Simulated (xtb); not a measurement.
xtb input (GFN2-xTB):

```bash
xtb mol.xyz --gfn 2 --sp --chrg 0 --uhf 1
```
mol.xyz:
```
2

Pt    -0.00000000    -0.00000000    -0.01938769
H      0.00000000     0.00000000     1.51223965
```

End of the output:

```
         :::::::::::::::::::::::::::::::::::::::::::::::::::::
         ::                     SUMMARY                     ::
         :::::::::::::::::::::::::::::::::::::::::::::::::::::
         :: total energy              -4.979137322988 Eh    ::
         :: gradient norm              0.017953427502 Eh/a0 ::
         :: HOMO-LUMO gap              5.068302620051 eV    ::
         ::.................................................::
         :: SCC energy                -4.985774588800 Eh    ::
         :: -> isotropic ES           -0.001229988709 Eh    ::
         :: -> anisotropic ES          0.003133603356 Eh    ::
         :: -> anisotropic XC         -0.007680973432 Eh    ::
         :: -> dispersion             -0.000332294498 Eh    ::
         :: repulsion energy           0.006637265811 Eh    ::
         :: add. restraining           0.000000000000 Eh    ::
         :: total charge               0.000000000000 e     ::
         :::::::::::::::::::::::::::::::::::::::::::::::::::::

           -------------------------------------------------
          |                Property Printout                |
           -------------------------------------------------

    * Orbital Energies and Occupations

         #    Occupation            Energy/Eh            Energy/eV
      -------------------------------------------------------------
         1        2.0000           -0.4363850             -11.8746
         2        1.9994           -0.3743599             -10.1869
         3        1.9994           -0.3743599             -10.1869
         4        1.9869           -0.3713869             -10.1060
         5        1.9869           -0.3713869             -10.1060
         6        1.0273           -0.3638822              -9.9017 (HOMO)
         7                         -0.1776255              -4.8334 (LUMO)
         8                         -0.0827384              -2.2514
         9                         -0.0827384              -2.2514
        10                          0.6828382              18.5810
      -------------------------------------------------------------
                  HL-Gap            0.1862567 Eh            5.0683 eV
             Fermi-level           -0.3190158 Eh           -8.6809 eV

     #   Z          covCN         q      C6AA      α(0)
     1  78 Pt       0.954     0.054   356.586    36.957
     2   1 H        0.954    -0.054     4.173     3.193

 Mol. C6AA /au·bohr⁶  :        436.914785
 Mol. C8AA /au·bohr⁸  :      39831.495288
 Mol. α(0) /au        :         40.149446

Wiberg/Mayer (AO) data.
largest (>0.10) Wiberg bond orders for each atom
Note: The following floating-point exceptions are signalling: IEEE_DENORMAL
normal termination of xtb

 ---------------------------------------------------------------------------
     #   Z sym  total        # sym  WBO       # sym  WBO       # sym  WBO
 ---------------------------------------------------------------------------
     1  78 Pt   0.997 --     2 H    0.997
     2   1 H    0.997 --     1 Pt   0.997
 ---------------------------------------------------------------------------

Topologies differ in total number of bonds
Writing topology from bond orders to xtbtopo.mol

molecular dipole:
                 x           y           z       tot (Debye)
 q only:        0.000       0.000      -0.155
   full:       -0.000       0.000      -1.492       3.793
molecular quadrupole (traceless):
                xx          xy          yy          xz          yz          zz
 q only:        0.219       0.000       0.219       0.000       0.000      -0.437
  q+dip:       -0.324       0.000      -0.324      -0.000       0.000       0.648
   full:       -0.080       0.000      -0.080       0.000       0.000       0.160

           -------------------------------------------------
          | TOTAL ENERGY               -4.979137322988 Eh   |
          | GRADIENT NORM               0.017953427502 Eh/α |
          | HOMO-LUMO GAP               5.068302620051 eV   |
           -------------------------------------------------

------------------------------------------------------------------------
------------------------------------------------------------------------
 total:
 SCF:
```
